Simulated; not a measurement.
# What a proton shuttle does

CH₆Si ([CH3][SiH3]) + H₂O → CH₆OSi ([CH3][SiH2][OH]) + H₂ (links in brackets), a four-centre ligand exchange, has a barrier of 41.43 kcal/mol above its start structure and a step energy of -15.66 kcal/mol. One HF is now added to the ring of the saddle, taking the hydrogen and handing on one of its own. Gas-phase electronic energies, without zero-point energy, by CCSD(T) at an estimated basis limit (MP2 extrapolated from triple and quadruple zeta, plus CCSD(T) − MP2 in triple zeta); the program, def2-TZVPP and QZVPP, frozen cores, on PBE0-D4/def2-TZVP structures. Extrapolation: Hartree–Fock as exp(−7.88 √X), correlation as X^−2.97. Each barrier counts from its own start structure, which holds all the molecules, is reached by relaxing down from the saddle and may not be the deepest complex; no counterpoise correction.

(1) What are the barrier and the step energy with the shuttle? (To be estimated.)

The T1 diagnostic stays at or below 0.012.

For scale, one of the runs: CCSD(T)/def2-TZVPP, 261 basis functions, launched by `dft run in.yaml --threads 8 --pin off --events-out ev --progress --plain --max-ram 19148MiB`. The run took 100 s on 8 CPU threads of an Arm Neoverse V1 (shared host), with 6.4 GiB of host memory at its peak.

## Answers

(1) Computed: Barrier 30.95 kcal/mol, 10.47 kcal/mol lower than without; step energy -19.39 kcal/mol, both from the start structure. Counted from all the molecules apart, the saddle lies at 23.65 kcal/mol with the shuttle and at 39.39 kcal/mol without; the start well goes from -2.03 to -7.30 kcal/mol. At the saddle the angle at each passing proton is O–H···H 133° without the shuttle, against O–H···F 154° and F–H···H 163° with it. Bringing in the extra molecule costs entropy, which these electronic energies leave out.
